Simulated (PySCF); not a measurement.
**Correlation energy of Lr⁷⁵⁺ (lawrencium, charge +75)**

Starting occupation: [Ar] 3d10. Calculation: PySCF 2.14, in an uncontracted even-tempered set (17 s from 10 bohr⁻², ratio 2.6; 15 p from 13 bohr⁻², ratio 2.6; 10 d from 13 bohr⁻², ratio 2.6; 5 f from 14 bohr⁻², ratio 2.8); X2C-1e with screened-nucleus spin-orbit coupling, Gaussian nucleus. Frozen: [Ar]; 10 electrons correlated; the 94 highest virtual spinors left out.

MP2 pair energies summed by pair of shells (mhartree):

| pair | energy | share (%) |
| --- | --- | --- |
| 3d3/2-3d5/2 | -192.96 | 49.5 |
| 3d5/2-3d5/2 | -137.29 | 35.2 |
| 3d3/2-3d3/2 | -59.73 | 15.3 |

Total MP2 correlation energy: -389.98 mhartree.

The virtual space was cut to 70 spinors, which keep -385.31 of the -389.98 mhartree of MP2 correlation.

```csv
level,correlation energy (mhartree)
CCSD,-382.93
(T),-0.07
CCSD(T),-383.00
```

Diagnostics: T1 = 2.3e-05, largest double amplitude 0.004.

Cost of the coupled-cluster step: 62 s of wall time on 1 thread of Neoverse-V2 (shared host), for 10 occupied and 70 virtual spinors.

Iterations:

```
Init t2, MP2 energy = -0.385305421608648
CCSD nocc = 10, nmo = 80
Init t2, MP2 energy = -0.385305421608648
Init E_corr(GCCSD) = -0.385305421608648
cycle = 1  E_corr(GCCSD) = -0.382893278991604  dE = 0.00241214262  norm(t1,t2) = 0.000252768
cycle = 2  E_corr(GCCSD) = -0.382926189058206  dE = -3.29100666e-05  norm(t1,t2) = 4.12879e-06
cycle = 3  E_corr(GCCSD) = -0.382926129026464  dE = 6.00317422e-08  norm(t1,t2) = 1.13184e-07
cycle = 4  E_corr(GCCSD) = -0.382926133730286  dE = -4.70382217e-09  norm(t1,t2) = 2.54913e-09
GCCSD converged
E(GCCSD) = -32078.58767767409  E_corr = -0.3829261337302859
```

At this charge the one-electron X2C treatment keeps the bare 1/r₁₂, with no two-electron picture change or Breit term. The effect here is smaller than on the frozen 1s shell.
